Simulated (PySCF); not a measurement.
# Computed data sheet: `C[C](=O)[GeH2][C](=O)O`

C₃H₆GeO₃.
Atom-mapped SMILES: `[CH3:1][C:2](=[O:3])[GeH2:4][C:5](=[O:6])[OH:7]` (hydrogens: H8, H9, H10 on C1; H11, H12 on Ge4; H13 on O7)

PBE0-D3(BJ)/def2-SVP geometry optimisation, gas phase (PySCF):

```yaml
Point_group: C1
Rotational_constants_A_B_C: 2.843, 1.264, 1.010 GHz
```

wB97X-D/def2-SVPD ground state, ΔSCF and vertical TDDFT (core frozen in the response) (PySCF):

```yaml
Dipole_moment: 2.20 D
HOMO_energy: -8.93 eV
LUMO_energy: 0.44 eV
HOMO–LUMO_gap: 9.37 eV
Lowest_singlet_excitation: 3.68 eV (337 nm, f = 0.002)
Strongest_line_among_the_10_lowest_singlet_transitions: S7 at 7.37 eV (168 nm, f = 0.147)
Lowest_triplet_excitation_Tamm–Dancoff: 3.10 eV
Static_isotropic_polarisability: 78.6 au
Vertical_ionisation_energy: 9.16 eV
Electronic_spatial_extent_⟨r²⟩_about_the_centre_of_nuclear_charge: 1153 bohr²
```

**PBE0/pcSseg-1 ground state and GIAO shieldings, non-relativistic (PySCF)**

```yaml
Lowest_Hirshfeld_atomic_charge: -0.25 e on O6
Highest_Hirshfeld_atomic_charge: +0.32 e on Ge4
13C_chemical_shifts_computed_TMS_as_zero_by_class: 229.2 (C2), 184.5 (C5), 40.5 (C1) ppm
1H_chemical_shifts_computed_TMS_as_zero_by_class: 6.46 (H13), 4.58 (H11/H12), 2.77 (H8/H9/H10) ppm
Isotropic_shieldings_of_nuclei_other_than_C_and_H_by_class: -488 (O3), -162 (O6), 90 (O7), 1577 (Ge4) ppm
Mayer_bond_orders_between_heavy_atoms: C1–C2 0.98, C2–O3 1.95, C2–Ge4 0.82, Ge4–C5 0.73, C5–O6 1.87, C5–O7 1.12
```

From B3LYP/pcJ-1 Ge:pcSseg-1 indirect spin-spin coupling, non-relativistic, gas phase; spin–dipole term left out (PySCF):

```yaml
Largest_of_the_computed_one-bond_spin–spin_couplings_means_over_like_bonds: 13C–1H +136.5 (C1–H8 and 2 like it), 17O–1H -65.6 (O7–H13), 17O–13C +49.4 (O7–C5), 17O–13C +40.0 (O3–C2), 17O–13C +37.1 (O6–C5), 13C–13C +36.0 (C1–C2) Hz
```

Monoisotopic mass (most abundant isotopes): 163.9529 u.

The principal polarisabilities are 64.9, 80.2 and 90.8 au; their mean is the isotropic value. The largest Löwdin shares of the HOMO are 0.48 on O3, 0.17 on C2, 0.14 on Ge4 and 0.10 on C1. The 10 singlets span 3.68 to 7.81 eV, and their oscillator strengths add up to 0.53. With B = h/(8π²I), that is 505.379 GHz u Å² over I, the principal moments of inertia are 177.8, 399.9 and 500.3 u Å² (most abundant isotopes); the inertial defect Ic − Ia − Ib is -77.4 u Å² (zero for a rigid planar frame, negative otherwise). The ΔSCF ionisation energy exceeds −ε(HOMO) by 0.23 eV with wB97X-D. The polarisability is 11.65 Å³ as a volume (1 au = 0.148185 Å³), or 0.98 au for each of the 80 electrons.

 Relativistic effects, spin–orbit coupling among them, are left out although an element past zinc is present. Atoms bound to Ge lack the heavy atom's spin–orbit term in their shielding, so their NMR values are less reliable. NMR classes are plain means over equivalent atoms (diastereotopic ones count apart unless rotation or inversion swaps them), as if these changed places fast; in this geometry the members of some classes differ.

Shape of the structure used: `[CH3:1][C:2](=[O:3])[GeH2:4][C:5](=[O:6])[OH:7]`: C1–C2–Ge4–C5 -56°, C2–Ge4–C5–O6 39°, H–O7–C5–Ge4 180°.

One conformer stands for the species.

Run times: 4 timed runs behind this (inputs of 13 atoms) needed 20 s to 2.6 min of wall time each, on one thread of Arm Neoverse V2. Among them: PBE0/pcSseg-1 NMR shielding, 20 s; PBE0-D3(BJ)/def2-SVP geometry optimisation, 98 s; TDDFT wB97X-D/def2-SVPD, 2.6 min. This isn't a like-for-like benchmark. The hosts were shared, so the times are rough.
